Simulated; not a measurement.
Reaction (cleavage of the Si–Ge bond): `C[CH2][GeH]([SiH3])[Cl]` + `C#CN` → `C#CN[SiH3]` + `C[CH2][GeH2][Cl]`

Isolated molecules relaxed with PBE0-D4/def2-TZVP; ΔE leaves out vibrations. CCSD(T)/CBS is the MP2 limit (def2-TZVPP, def2-QZVPP) plus CCSD(T) − MP2 in def2-TZVPP, frozen cores. This one scheme is used for every species. Functionals use def2-TZVPP. HSE06 is defined as in plane-wave codes. For Ge outer-core shells are correlated without core-valence functions, which leaves a few kJ/mol of doubt a bond. Scalar relativity is left out up to krypton. One conformer a species, not always the lowest.

```
             level  ΔE (kcal/mol)
       LDA (SPW92)           -4.8
           PBE0-D4           -4.8
            B2PLYP           -8.6
             HSE06           -5.4
     HF/def2-TZVPP          -12.3
SCS-MP2/def2-TZVPP           -9.7
    MP2/def2-QZVPP           -9.0
SCS-MP2/def2-QZVPP           -9.9
```

(1) What does CCSD(T)/CBS give? (An estimate is asked.)

Largest T1 diagnostic among the species: 0.012.

Results:

(1) The calculation gave: -7.5 kcal/mol. The listed levels differ from it by 2.7, 2.7, -1.1, 2.1, -4.8, -2.2, -1.5, -2.4 kcal/mol.

In def2-TZVPP, CCSD(T) changes the Hartree–Fock value by +4.6 kcal/mol (the triples alone add +0.6 kcal/mol) and MP2 changes it by +3.4 kcal/mol. The D4 term adds +1.0 kcal/mol with B3LYP and +0.7 kcal/mol with PBE0; it sums over pairs of atoms, weighted by their polarisabilities, and B3LYP, whose exchange is more repulsive, gets the larger term.

B3LYP here is the variant with VWN-RPA as its local correlation; programs differ in this.

CCSD(T)/CBS has its own doubt, a few kJ/mol and more with outer-core shells, so smaller differences from it don't rank the levels.

Wall times of runs on species here (6 to 14 atoms): PBE0-D4/def2-TZVPP single point (4 runs), 0.6 to 14 s each on 2 to 4 threads; PBE0-D4/def2-TZVP relaxation (4 runs), 4.1 to 21 s each on 2 to 4 threads, plus one NVIDIA H100 GPU for one of the runs; CCSD(T)/def2-TZVPP single point (4 runs), 3.3 s to 2.5 min each on 2 to 4 threads, plus one NVIDIA H100 GPU for one of the runs; CCSD(T)/def2-QZVPP single point, 2.9 min on 2 threads. The processor was AMD EPYC 7B13 (where recorded). Some hosts and some GPUs were shared, so the times are rough. The program was a development build.
